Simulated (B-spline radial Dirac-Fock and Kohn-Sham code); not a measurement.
Db⁺: non-radiative channels of the 3d5/2 vacancy

System: Db⁺, configuration [Rn] 5f14 6d2 7s2 (predicted ground configuration).

The run's input, task.json:

```json
{"items": [{
  "Z": 105,
  "q": 1,
  "cfg": [[1, 0, 2], [2, 0, 2], [2, 1, 6], [3, 0, 2], [3, 1, 6], [3, 2, 10], [4, 0, 2], [4, 1, 6], [4, 2, 10], [4, 3, 14], [5, 0, 2], [5, 1, 6], [5, 2, 10], [5, 3, 14], [6, 0, 2], [6, 1, 6], [6, 2, 2], [7, 0, 2]],
  "A": 268,
  "rrms": 5.9599,
  "do": ["binding", "quiet", "decay"],
  "holes": ["K", "L1", "L2", "L3", "M1", "M2", "M3", "M4", "M5", "N1", "N2", "N3", "N4", "N5", "N6", "N7"]
}]}
```

Command: `python xray_run.py task.json out`

These are calculated numbers from a radial finite-basis atomic code; the model is independent-particle rates on relativistic LDA orbitals of the hole state (multipoles up to L = 3, Coulomb Auger matrix elements, transition energies from Dirac-Fock). Kinetic energies are configuration averages from the vacuum level; the two-hole energies are estimated from single-hole states.

| transition | kinetic energy (eV) | width (meV) | share (%) |
| --- | --- | --- | --- |
| M5-N1N5 | 1537.4 | 145 | 2.9 |
| M5-N2N5 | 1756.7 | 143 | 2.9 |
| M5-N1N7 | 2011.0 | 94.0 | 1.9 |
| M5-N2N7 | 2231.3 | 71.6 | 1.4 |
| M5-N3N5 | 2264.7 | 193 | 3.9 |
| M5-N4N5 | 2603.1 | 284 | 5.7 |
| M5-N5N5 | 2690.7 | 307 | 6.2 |
| M5-N4N7 | 3078.5 | 177 | 3.6 |
| M5-N5N6 | 3141.5 | 280 | 5.7 |
| M5-N5N7 | 3168.5 | 453 | 9.2 |
| M5-N5O2 | 3429.0 | 36.6 | 0.7 |
| M5-N5O3 | 3565.1 | 50.4 | 1.0 |
| M5-N6N7 | 3615.9 | 833 | 16.9 |
| M5-N4O5 | 3640.5 | 40.4 | 0.8 |
| M5-N7N7 | 3641.5 | 564 | 11.4 |
| M5-N5O4 | 3706.3 | 61.8 | 1.3 |
| M5-N5O5 | 3727.2 | 111 | 2.2 |
| M5-N5O6 | 3890.9 | 39.3 | 0.8 |
| M5-N5O7 | 3894.5 | 59.8 | 1.2 |
| M5-N6O5 | 4179.7 | 37.2 | 0.8 |
| M5-N7O5 | 4203.8 | 75.7 | 1.5 |
| M5-N6O7 | 4347.3 | 83.3 | 1.7 |
| M5-N7O6 | 4367.7 | 106 | 2.1 |
| M5-N7O7 | 4371.6 | 129 | 2.6 |

The listed channels hold 89 % of the non-radiative rate. Summed by principal shells, of 4.94 eV in all: MNN 75.2 %, MNO 22.2 %, MOO 1.6 %, MNP 0.9 %.
